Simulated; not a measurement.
Spin states of [BaCl]+ ([Cl][Ba+]). Each multiplicity (1, 3) was relaxed separately, from its own PBE0/def2-TZVP with def2 ECPs geometry; that of the singlet:

```xyz
2

Ba    -0.7546    -0.7566    -0.7152
Cl     0.7546     0.7566     0.7152
```

Charge 1. Energies are electronic, without zero-point terms. Only these multiplicities were tried. The multiplicity alone is fixed; the spatial state is the one that the search reached.

Give the order of the spin states from frozen-core CCSD(T)/def2-TZVP with def2 ECPs (unrestricted).

Singlet < triplet. The singlet lies lowest; the triplet follows 102.1 kcal/mol above it.

```csv
state,ΔE (kcal/mol),<S²> of the reference,point group,bonding,Hessian
singlet,0.0,0.00,C∞v,same bonds,minimum
triplet,102.1,2.01,C∞v,same bonds,minimum
```

- singlet: Distances (Å): Ba1–Cl2 2.603.
- triplet: Bond lengths (Å): Ba1–Cl2 3.515.

Frozen orbitals beyond the core potentials: 5. Spin–orbit coupling is left out, which matters for heavy atoms.
